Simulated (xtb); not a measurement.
xtb input:

```bash
xtb mol.xyz --gfn 2 --sp --chrg -1 --uhf 0
```
mol.xyz:
```
4

Ti    -0.00000000     0.00000000    -0.00000000
F     -1.51471230    -0.93382908     0.02815765
F      0.01926686     1.64401253    -0.68120082
F      1.49544544    -0.71018345     0.65304317
```

Problem. Which total energy does the run end on?

Solution. -16.22429 Eh (GFN2-xTB).

This state (charge -1, singlet) is run at the relaxed geometry of the species with charge 0 and multiplicity 2.
